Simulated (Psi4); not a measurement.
Al, charge -1, triplet (a gas-phase anion, which may not be bound at this level); CCSD/6-31G* run with Psi4.

This input is right and runs as meant.

Input for Psi4:
```
memory 2 GB

molecule {
-1 3
Al    0.00000000    0.00000000    0.00000000
}

set {
  basis 6-31g*
  reference uhf
}

energy('ccsd')
print_variables()
```

It converges to -241.90030 Eh.

Edit:
```diff
 Al    0.00000000    0.00000000    0.00000000
-}
```

Q: What happens when this is run?

A: The molecule block isn't closed. The program stops before any SCF cycle: `SyntaxError: '{' was never closed`.

Edit:
```diff
-memory 2 GB
+memory 20 MB
```

Q: What happens when this is run?

A: The memory is far too small. The program stops before any SCF cycle: `psi4.driver.p4util.exceptions.ValidationError: set_memory(): Requested 19.1 MiB (20.0 MB); minimum 250 MiB (263 MB). Please, sir, I want some more.`.
